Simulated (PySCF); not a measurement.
The same groups moved round the core (furan fluoro+boryl). Gas-phase values, no solvent. One relaxed conformer stands for each flexible species; it need not be the lowest. Strings in code marks are SMILES.

The S1 excitation (TDA) from two functionals at the same geometries (B3LYP-D3(BJ)/def2-SVP), both in PySCF: PBE-D3(BJ)/def2-TZVP and B3LYP-D3(BJ)/def2-TZVP. B3LYP has the VWN-RPA correlation part, as in Gaussian. Excitations are Tamm–Dancoff values on a coarser integration grid. The basis has no diffuse functions, so Rydberg states are missing or too high.

```tsv
species	PBE-D3(BJ)/def2-TZVP (eV)	B3LYP-D3(BJ)/def2-TZVP (eV)
`c1c(coc1B)F`	4.52	4.85
`Fc1oc(B)cc1`	4.91	5.05
`Bc1ccoc1F`	4.12	4.60
`o1cc(B)cc1F`	3.86	4.38
`Bc1occc1F`	4.92	5.20
```

Over these rows, drawn at random from the members with no instability flagged (it was tested for open shells, ions and some series alone), PBE minus B3LYP-D3(BJ): mean -0.35 eV, from -0.52 eV to -0.14 eV.
